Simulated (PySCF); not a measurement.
# Two-photon absorption: `N#CC1=CC=CB1`, C$_{5}$H$_{4}$BN

Geometry (Å), atoms numbered from 1 in this order:
```xyz
11

N     3.4264    0.2893   -0.2039
C     2.2835    0.1817   -0.1373
C     0.8915    0.0882   -0.0532
C     0.1977   -1.0683   -0.0922
C    -1.2534   -0.8218    0.0200
C    -1.5269    0.4858    0.1339
B    -0.1674    1.2686    0.1007
H     0.6103   -2.0599   -0.1918
H    -1.9619   -1.6349    0.0060
H    -2.5320    0.8629    0.2258
H     0.0377    2.4111    0.1659
```

Theory: PySCF, TDDFT B3LYP/def2-SVPD excited states, vertical, gas phase. Geometry: GFN2-xTB.

(1) Give the one- and two-photon strengths of the lowest singlets.

Results:

(1) δ for parallel linear polarisation; σ at the peak of a Lorentzian of half width 0.1 eV, single beam; Ω is circular over linear.
```tsv
state	E (eV)	f	photon λ (nm)	δ (au)	σ (GM)	Ω	main
S1	2.09	0.016	1185	21.9	0.04	0.50	HOMO→LUMO 0.99
S2	3.63	0.000	682	1.12	0.01	1.50	HOMO−1→LUMO 0.98
S3	4.54	0.001	547	0.66	0.01	1.39	HOMO−4→LUMO 0.98
S4	4.80	0.025	516	4670	39.45	0.64	HOMO−2→LUMO 0.92
S5	4.93	0.000	503	0.23	0.00	1.48	HOMO−3→LUMO 0.94
```

Among these, the strongest one-photon state is S4, the strongest two-photon state S4, with a dipole change of 3.7 D (relaxed, norm of the difference vector). Half the energy of S2, S3, S4, S5 comes within 0.4 eV of the allowed S1 or passes it, which inflates δ.

Time and hardware: the PySCF run behind this (11 atoms in its input) took 23 s of wall time on one thread of Arm Neoverse V1. The host was shared with other jobs, which can slow a run.
